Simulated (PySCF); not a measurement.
An unknown shows these calculated signals:

¹H NMR (500 MHz, computed): δ 8.38 (d, 1H), 5.27 (m, 2H), 5.24 (m, 2H), 4.93 (m, 1H), 3.70 (s, 3H).

¹³C{¹H} NMR (computed): δ 179.6 (CH), 57.5 (CH3).

PySCF 2.14 calculation with PBE0/pcSseg-1 with gauge-including orbitals and geometry: PBE0-D3(BJ)/def2-SVP; one computed conformer, non-relativistic, no solvent model, rapidly exchanging positions averaged.

Chemical shifts δ = σref − σ; ¹H (31.27 ppm) and ¹³C (184.41 ppm) against TMS, all at this level.

Question: Which of these does the molecule contain: a carboxylic acid, an N-methyl group, a CF3 group, a Si–H bond, an aldehyde?

Answer: 
- A carboxylic acid: no.
- An N-methyl group: yes (δC 57.5; δH 3.70 (s)).
- A CF3 group: no.
- A Si–H bond: yes (δH 4.93 (m)).
- An aldehyde: no.

The data belong to `C/N=C/[SiH]1O[SiH2]O[SiH2]O1`, C$_{2}$H$_{9}$NO$_{3}$Si$_{3}$; they needn't prove each group on their own.

Carbon signals by region: 1 in the far downfield region (above 160 ppm), 1 at 50–100 ppm. Above 160 ppm: 179.6, C=N carbon.

Shifts are as computed. Against solution values, carbons near 30 ppm lie about +2 ppm off and those near 130 ppm about +5 ppm. Of 1211 compounds with measured shifts, 218 miss one by over three times the rms of a fit or turn the order of signals round; such compounds aren't used in these exercises. Multiplicities follow the n + 1 count of equivalent neighbours, as no J values were calculated; m marks all less simple cases, F and P coupling included.

The PBE0/pcSseg-1 NMR shielding run behind this (18 atoms in its input) needed 77 s of wall time on one thread of Arm Neoverse N1, with a peak memory of 1 GiB. The host was shared, so the time is rough.
